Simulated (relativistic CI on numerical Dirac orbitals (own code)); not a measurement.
# Inner-shell lines of Lr73+

Computed by Dirac-Coulomb-Breit CI, KLI orbitals optimised for each configuration, model QED, unscaled Slater integrals (own radial code, finite nucleus).

Configurations in the expansion (outside the closed core 2s2 2p6 3s2 3p6 3d10): 1s2 4s2, 1s 4s2 4p, 1s 4s2 5p, 1s2 4s 4p, 1s 4s 4p2, 1s 4s 4p 5p. Levels of other configurations are missing.

The table holds the strongest lines. The upper levels have an inner-shell vacancy. Auger decay, open to those above the ionisation limit, is not computed, and radiative decays to configurations outside the model are missing too. Absolute energies can be off by a few tenths of a per cent, so close lines can change order. LS names give the leading component, which can be well under half, for lower levels too. Brackets number the levels in order of energy.

| λ (Å) | Upper | Lower | A (s⁻¹) | gA (s⁻¹) |
| --- | --- | --- | --- | --- |
| 0.0815965 | 1s 4s 4p2 5P_1 [8] | 1s2 4s 4p 3P°_1 [3] | 2.42e+15 | 7.25e+15 |
| 0.0815914 | 1s 4s2 4p 3P°_1 [6] | 1s2 4s2 1S_0 [1] | 2.55e+15 | 7.66e+15 |
| 0.0815912 | 1s 4s 4p2 5P_2 [12] | 1s2 4s 4p 3P°_2 [4] | 1.53e+15 | 7.66e+15 |
| 0.0815904 | 1s 4s 4p2 3D_2 [15] | 1s2 4s 4p 1P°_1 [5] | 9.93e+14 | 4.96e+15 |
| 0.0815856 | 1s 4s 4p2 3D_3 [13] | 1s2 4s 4p 3P°_2 [4] | 2.46e+15 | 1.72e+16 |
| 0.0815851 | 1s 4s 4p2 1P_1 [17] | 1s2 4s 4p 1P°_1 [5] | 2.49e+15 | 7.46e+15 |
| 0.0815847 | 1s 4s 4p2 3P_1 [14] | 1s2 4s 4p 3P°_2 [4] | 2.34e+15 | 7.01e+15 |
| 0.0815787 | 1s 4s 4p2 1D_2 [18] | 1s2 4s 4p 1P°_1 [5] | 1.56e+15 | 7.78e+15 |
| 0.0812722 | 1s 4s 4p2 3P_1 [14] | 1s2 4s 4p 3P°_1 [3] | 1.53e+15 | 4.58e+15 |
| 0.0812647 | 1s 4s 4p2 3P_1 [14] | 1s2 4s 4p 3P°_0 [2] | 4.52e+15 | 1.36e+16 |
| 0.0812627 | 1s 4s 4p2 3D_2 [15] | 1s2 4s 4p 3P°_1 [3] | 4.87e+15 | 2.44e+16 |
| 0.0812585 | 1s 4s 4p2 5P_3 [20] | 1s2 4s 4p 3P°_2 [4] | 1.60e+15 | 1.12e+16 |
| 0.0812582 | 1s 4s 4p2 3P_0 [16] | 1s2 4s 4p 3P°_1 [3] | 5.83e+15 | 5.83e+15 |
| 0.0812575 | 1s 4s 4p2 1P_1 [17] | 1s2 4s 4p 3P°_1 [3] | 3.50e+15 | 1.05e+16 |
| 0.0812563 | 1s 4s2 4p 1P°_1 [11] | 1s2 4s2 1S_0 [1] | 5.99e+15 | 1.80e+16 |
| 0.0812511 | 1s 4s 4p2 1D_2 [18] | 1s2 4s 4p 3P°_1 [3] | 9.23e+14 | 4.61e+15 |
| 0.0812506 | 1s 4s 4p2 1P_1 [23] | 1s2 4s 4p 1P°_1 [5] | 7.61e+15 | 2.28e+16 |
| 0.0812486 | 1s 4s 4p2 3P_2 [21] | 1s2 4s 4p 3P°_2 [4] | 8.14e+15 | 4.07e+16 |
| 0.0812469 | 1s 4s 4p2 3P_2 [24] | 1s2 4s 4p 1P°_1 [5] | 1.64e+15 | 8.18e+15 |
| 0.0812409 | 1s 4s 4p2 3S_1 [22] | 1s2 4s 4p 3P°_2 [4] | 3.74e+15 | 1.12e+16 |
| 0.080296 | 1s 4s 4p 5p 3D_2 [29] | 1s2 4s 4p 3P°_1 [3] | 1.14e+15 | 5.72e+15 |
| 0.0802797 | 1s 4s 4p 5p 3D_3 [44] | 1s2 4s 4p 3P°_2 [4] | 1.14e+15 | 8.01e+15 |
| 0.0801405 | 1s 4s 4p 5p 3D_2 [39] | 1s2 4s 4p 3P°_1 [3] | 1.48e+15 | 7.41e+15 |
| 0.0801397 | 1s 4s 4p 5p 3D_1 [40] | 1s2 4s 4p 3P°_1 [3] | 2.30e+15 | 6.90e+15 |
| 0.0801359 | 1s 4s 4p 5p 3D_1 [37] | 1s2 4s 4p 3P°_0 [2] | 2.68e+15 | 8.03e+15 |
| 0.0801286 | 1s 4s 4p 5p 3P_2 [53] | 1s2 4s 4p 3P°_2 [4] | 1.44e+15 | 7.22e+15 |
| 0.0801282 | 1s 4s2 5p 1P°_1 [35] | 1s2 4s2 1S_0 [1] | 2.90e+15 | 8.69e+15 |
| 0.0801273 | 1s 4s 4p 5p 5P_3 [54] | 1s2 4s 4p 3P°_2 [4] | 1.40e+15 | 9.79e+15 |
| 0.080126 | 1s 4s 4p 5p 3D_2 [43] | 1s2 4s 4p 3P°_1 [3] | 1.42e+15 | 7.11e+15 |
| 0.0801255 | 1s 4s 4p 5p 3D_2 [60] | 1s2 4s 4p 1P°_1 [5] | 1.46e+15 | 7.28e+15 |
| 0.080125 | 1s 4s 4p 5p 3P_1 [55] | 1s2 4s 4p 3P°_2 [4] | 2.73e+15 | 8.19e+15 |
| 0.0801216 | 1s 4s 4p 5p 3D_3 [56] | 1s2 4s 4p 3P°_2 [4] | 1.18e+15 | 8.24e+15 |
| 0.0801207 | 1s 4s 4p 5p 1P_1 [63] | 1s2 4s 4p 1P°_1 [5] | 2.21e+15 | 6.63e+15 |
| 0.0801192 | 1s 4s 4p 5p 3P_2 [58] | 1s2 4s 4p 3P°_2 [4] | 1.28e+15 | 6.42e+15 |
| 0.0801189 | 1s 4s 4p 5p 3P_2 [64] | 1s2 4s 4p 1P°_1 [5] | 1.09e+15 | 5.47e+15 |

The calculation behind this needed 0.59 s of wall time on one thread (processor not recorded).
